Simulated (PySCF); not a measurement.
H2BN, charge +1, doublet, at a GFN2-xTB geometry (a state made from the parent by changing its charge; the spin is typed, not shown lowest).

Here is a job for PySCF.
```python
from pyscf import gto, scf, dft, solvent

mol = gto.Mole()
mol.atom = '''
    B     0.695793   -0.043835    0.134767
    N    -0.547756    0.004244   -0.025597
    H     1.844051    0.059988   -0.111380
    H    -1.488725    0.129480   -0.383278
'''
mol.basis = '6-31+g*'
mol.charge = 1
mol.spin = 1
mol.verbose = 4
mol.build()

mf = dft.UKS(mol)
mf.xc = 'pbe0'
mf = mf.PCM()
mf.with_solvent.method = 'COSMO'
mf.with_solvent.eps = 8.93
mf.kernel()
mf.analyze()
```

Question: Estimate the nuclear repulsion energy that PBE0/6-31+G*, COSMO(dichloromethane) run with PySCF returns for this input.

Answer: 23.5371 Eh

Question: Give the total energy at the level PBE0/6-31+G*, COSMO(dichloromethane).

Answer: -2187.0684 eV

Question: Estimate the HOMO energy that PBE0/6-31+G*, COSMO(dichloromethane) returns for this input.

Answer: -12.71 eV

Question: What is the computed number of basis functions (PBE0/6-31+G*, COSMO(dichloromethane))?

Answer: 40

Question: What <S^2> does PBE0/6-31+G*, COSMO(dichloromethane) give?

Answer: 0.754

These values belong to the state on which the SCF converged, which isn't shown to be the lowest.
